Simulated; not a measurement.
Match the barriers

Saddle point of C$_{2}$H$_{4}$ClI, closed shell (C₂H₄ClI (CC(Cl)I) → C₂H₃Cl (C=CCl) + HI; bonds formed: I1–H8; bonds broken: I1–C2, C5–H8), PBE0-D4/def2-TZVP structure:

```
8
angstrom
I -1.6638 -1.3139 1.7042
C -0.3495 0.3755 -0.6765
H -0.9508 -0.3111 -1.2600
Cl -0.9367 1.9267 -0.5962
C 0.8182 -0.0298 0.0022
H 1.4610 0.7660 0.3669
H 1.3323 -0.8657 -0.4718
H 0.2893 -0.5477 0.9311
```

Basis: def2-TZVPP, with def2-QZVPP for the basis limit; cores frozen in the correlated methods. Filled d shells of the heavier atoms are correlated. Core potentials replace the inner electrons of the atoms past krypton. The def2 sets are not built for correlating such inner shells, so the correlated values are less sure here. Extrapolation: Hartree–Fock as exp(−7.88 √X), correlation as X^−2.97. Four methods, as single points on the PBE0-D4 structures, gave these electronic barriers from the start structure: 1.786, 2.114, 2.296, 2.416 eV.

**Question.** The methods were, in alphabetical order, BHLYP-D4, HF, PBE-D4, PBE0-D4. Which gave which? (Judge from chemistry; the calculation decides.)

**Answer.** By the calculation: PBE-D4 1.786; PBE0-D4 2.114; BHLYP-D4 2.296; HF 2.416 eV. For comparison, CCSD(T) at an estimated basis limit (MP2 extrapolated from triple and quadruple zeta, plus CCSD(T) − MP2 in triple zeta) gives 2.377 eV.

T1 diagnostic: at most 0.041. The T1 diagnostic is large here, which may signal multireference character or strong orbital relaxation, so CCSD(T) is less sure.

For scale, one of the runs: CCSD(T)/def2-TZVPP, 210 basis functions, launched by `dft run in.yaml --threads 4 --pin off --events-out ev --progress --plain --max-ram 9574MiB`. Time: 94 s of wall clock on 4 CPU threads of a Oxide Virtual Turin-like; the host was shared. Peak host memory: 3.3 GiB.
